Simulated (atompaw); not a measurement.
Pseudopotential generation for bromine (Br): PAW (atompaw), LDA (PW92), scalar-relativistic.

- Element: bromine (Br)
- Generator: atompaw 4.2.0.5
- Type: PAW
- Functional: LDA (PW92)
- Relativity: scalar-relativistic
- Frozen core: [Ar]
- Valence charge: 17
- Reference configuration: 3d10 4s2 4p5
- Partial waves: 4s (bound): rc 1.35 bohr; 4s channel at -1.1 Ry: rc 1.60 bohr; 4p (bound): rc 1.60 bohr; 4p channel at 0.35 Ry: rc 1.60 bohr; 3d (bound): rc 0.60 bohr; 3d channel at -1.4 Ry: rc 0.60 bohr
- Local potential: troulliermartins scheme with l = 3 at 0 Ry, radius 1.55 bohr
- Core correction: smooth core density matched at 1.40 bohr
- Augmentation charge: sinc compensation charge, radius 1.25 bohr; PAW radius 1.60 bohr; waves and projectors: custom rrkj gramschmidtortho

All-electron outer shells of the reference configuration (LDA (PW92), scalar-relativistic, ld1.x):

```json
{"shell": "3s", "level (eV)": "-237.19", "outermost node (bohr)": "0.23", "outermost maximum (bohr)": "0.48"}
{"shell": "3p", "level (eV)": "-173.21", "outermost node (bohr)": "0.21", "outermost maximum (bohr)": "0.48"}
{"shell": "3d", "level (eV)": "-67.00", "outermost node (bohr)": "–", "outermost maximum (bohr)": "0.43"}
{"shell": "4s", "level (eV)": "-20.32", "outermost node (bohr)": "0.67", "outermost maximum (bohr)": "1.41"}
{"shell": "4p", "level (eV)": "-8.00", "outermost node (bohr)": "0.70", "outermost maximum (bohr)": "1.66"}
```

Is a potential produced?

No. atompaw 4.2.0.5 stopped with "atompaw: The overlap operator has at least one negative eigenvalue!": the overlap operator built from these waves and projectors is not positive definite.

Run time: the atompaw run behind this lasted 3.7 s of wall time on one thread (processor not recorded).
